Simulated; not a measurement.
Reactions of C$_{2}$H$_{8}$O$_{2}$Si (`CO[SiH2]CO`).

Isolated molecules relaxed with PBE0-D4/def2-TZVP; ΔE leaves out vibrations. CBS: MP2 limit from def2 TZ/QZ plus the TZ coupled-cluster correction, frozen cores. This one scheme is used for every species. Triplets are unrestricted, without spin–orbit coupling. Elements past krypton have def2 core potentials. For Sn, Te outer-core shells are correlated without core-valence functions, which leaves a few kJ/mol of doubt a bond. Each species was taken in one conformer, which may not be the lowest.

Order these by ΔE at CCSD(T)/CBS, lowest first. (Best estimate.)
A. `CO[SiH2]CO` → `CC(O)O[SiH3]`
B. `CO[SiH2]CO` + CH₃SH → `CO[SiH2]SC` + CH₃OH
C. `CO[SiH2]CO` → `COC(O)[SiH3]`
D. `CO[SiH2]CO` → `[CH2]` (triplet) + `OC[SiH2]O`
E. `CO[SiH2]CO` + HCl → `CO[SiH2]Cl` + CH₃OH
F. `CO[SiH2]CO` + `NC(F)[TeH]` → `OC[SiH2][TeH]` + `COC(N)F`
G. `CO[SiH2]CO` + `BS` → `BS[SiH2]OC` + CH₃OH
H. `CO[SiH2]CO` + `[OH][SnH3]` → `OC[O][SnH3]` + `CO[SiH3]`

E (-1.31 eV), B (-0.90 eV), G (-0.80 eV), A (-0.41 eV), F (-0.04 eV), H (+0.38 eV), C (+1.43 eV), D (+3.93 eV).

Largest T1 diagnostic: 0.015, for `BS`.

Wall-clock times of runs on species here: PBE0-D4/def2-TZVP vibrational analysis (15 runs), 1.5 s to 5.7 min each. They ran on 2 to 4 threads of various AMD EPYC, Arm Neoverse and Intel Xeon processors (where recorded), plus one NVIDIA H100 GPU for one of the runs. Some shared hosts and GPUs; development build.
